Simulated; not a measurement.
The selenium ion Se4+, configuration [Ar] 3d10 4s2 (the NIST ground configuration). All-electron calculation, scalar-relativistic Kohn-Sham, LDA (Slater exchange, Perdew-Wang correlation), spin-polarised, spherical densities, finite nucleus; Fermi nuclear charge, rms radius 4.14 fm. Program: a radial shooting solver on a logarithmic mesh with Libxc functionals.

Radial electron density D(r) = 4 pi r^2 rho(r):

r (bohr),D(r) (e/bohr)
0.003642,4.069
0.004705,6.217
0.006127,9.414
0.007914,13.69
0.01022,19.23
0.01331,26.04
0.0172,32.94
0.02221,38.78
0.02892,41.87
0.03736,40.94
0.04826,37.17
0.06284,34.29
0.08118,36.79
0.1049,44.26
0.1365,49.57
0.1764,44.62
0.2278,32.75
0.2967,26.35
0.3832,30.10
0.495,32.58
0.6395,25.37
0.8327,13.57
1.076,6.008
1.389,2.920
1.809,1.435
2.337,0.4846
3.019,0.08193
3.931,0.005036
5.078,0.0001045

D(r) has 3 maxima, at r = 0.0308, 0.139, 0.472 bohr, and minima at 0.0644, 0.299 bohr, inside which lie 2.07, 11.04 electrons.

The calculation behind this took 0.16 s of wall time on one thread (processor not recorded).
